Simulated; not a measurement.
Ideal-gas functions of F$_{2}$H$_{4}$OSi$_{2}$ (`O[SiH](F)[SiH2]F`) at 600 K and 1 bar, from a frequency run at PBE0-D4/def2-TZVP.

Molar mass 114.2 g/mol, point group C1 (symmetry number 1), electronic degeneracy 1, moments of inertia 109.039, 272.157, 312.254 u Å². Harmonic wavenumbers (cm⁻¹, unscaled): 34, 96, 149, 269, 324, 338, 416, 504, 723, 762, 829, 830, 841, 889, 900, 950, 955, 2218, 2233, 2251, 3911.

Use S(trans) = R[1.5 ln M + 2.5 ln T − 1.1517]; rotational temperatures θ = 24.2544 K / I; S(rot) = R[ln(√π/σ · √(T³/θAθBθC)) + 1.5]; for each mode x = 1.438777 ν̃/T, S = R[x/(eˣ − 1) − ln(1 − e⁻ˣ)] and H = RT x/(eˣ − 1); 1 cm⁻¹ = 0.0119627 kJ/mol; R = 8.31446 J/(mol·K).

**Question.** By hand: the entropy, in J/(mol·K).

**Answer.** Translation 182.5. Rotation: θ = 0.2224, 0.0891, 0.0777 K, giving 123.9. Vibration, mode by mode: 29.16, 20.54, 16.92, 12.10, 10.62, 10.29, 8.67, 7.23, 4.71, 4.37, 3.85, 3.84, 3.76, 3.44, 3.36, 3.06, 3.03, 0.26, 0.25, 0.24, 0.01, in all 149.7. Electronic 0.0. Sum 456.1 J/(mol·K).

**Question.** By hand: H − E and G − E in kJ/mol, counted from the electronic energy.

**Answer.** Zero-point energy ½ × 20422 × 0.0119627 = 122.2; thermal vibration 43.0; translation, rotation and pV give 4 RT = 20.0. H − E = 185.2 kJ/mol, and G − E = 185.2 − 600 × 456.1/1000 = -88.5 kJ/mol.

Vibration gives 33 % of the entropy, 66.6 J/(mol·K) of it from the modes under 150 cm⁻¹: soft modes count most, and the harmonic formula is weakest for them. The sum counts one conformer and one mirror image; others add a mixing term.

Wall times of runs on this molecule (9 atoms): PBE0-D4/def2-TZVP relaxation, 34 s; PBE0-D4/def2-TZVP vibrational analysis, 76 s. They ran on 4 threads of Arm Neoverse V2. The hosts were shared, and the program was a development build.
